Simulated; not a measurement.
Kinetic energies: the exact non-interacting value of the Kohn-Sham orbitals and orbital-free approximations, in hartree. Species: K [Ar] 4s1; Hs+ [Rn] 5f14 6d5 7s2; Hs+ [Rn] 5f14 6d5 7s2. Calculated with a radial shooting solver on a logarithmic mesh with Libxc functionals: non-relativistic Kohn-Sham, exchange-only B88, spin-polarised, spherical densities, point nucleus. Every spin shell is full or empty, so the densities are truly spherical. Functionals are evaluated on that one density, not self-consistently.

functional            K      Hs+      Hs+
exact           599.148  37553.9  37553.9
Thomas-Fermi     557.25    35985    35985
TF + vW          901.74    47997    47997
TF + vW/5        626.15    38388    38388
LC94             599.88    37570    37570
APBEK            600.60    37575    37575
revAPBEK         602.53    37619    37619
Perdew 92        595.60    37322    37322
Thakkar          598.24    37235    37235
Pearson          590.71    37274    37274
PG1              736.43    41707    41707
DePristo-Kress   599.45    37481    37481
Ernzerhof        598.78    37387    37387

Timing: 3 timed runs behind this took 0.35 to 0.73 s of wall time each, on one thread (processor not recorded).
